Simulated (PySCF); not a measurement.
# Radial density of Ds(66+) (darmstadtium, charge +66)

r2SCANh, [Kr] 4d8, high-spin 3F determinant. Calculation: PySCF 2.14, in an uncontracted even-tempered set (17 s from 11 bohr⁻², ratio 2.5; 14 p from 15 bohr⁻², ratio 2.5; 8 d from 15 bohr⁻², ratio 2.5; 4 f from 67 bohr⁻², ratio 2.7; 3 g from 100 bohr⁻², ratio 2.7); the spin-free X2C one-electron Hamiltonian (Gaussian nucleus).

| r (bohr) | 4πr²ρ (e/bohr) | 4πr²(ρα − ρβ) |
| --- | --- | --- |
| 0.00965 | 153.6 | 0.0067 |
| 0.0162 | 157.6 | 0.0760 |
| 0.0273 | 224.8 | 0.6112 |
| 0.0459 | 191.3 | 2.8747 |
| 0.0772 | 203.4 | 4.4191 |
| 0.130 | 137.7 | -0.0241 |
| 0.218 | 99.59 | 10.4185 |
| 0.367 | 22.04 | 2.8929 |
| 0.618 | 0.1238 | 0.0209 |

Densities and radii are taken from the X2C orbitals without a picture-change correction, which distorts them close to the nucleus.

Spin-orbit coupling is strong in this species (close to jj coupling), so the high-spin LS determinant is a model state, not a physical level.

Q: Where is the radial spin density 4πr²(ρα − ρβ) most negative, and why is it negative at all?

A: Around r = 0.130 bohr, down to -0.0241 e/bohr: exchange with the open shell polarises the paired shells in an unrestricted calculation.

Timing: the PySCF run behind this took 7 s of wall time on one thread of Intel Xeon Platinum 8488C. The host was shared, so the time is rough. Work shared with other runs, such as the integrals, isn't counted.
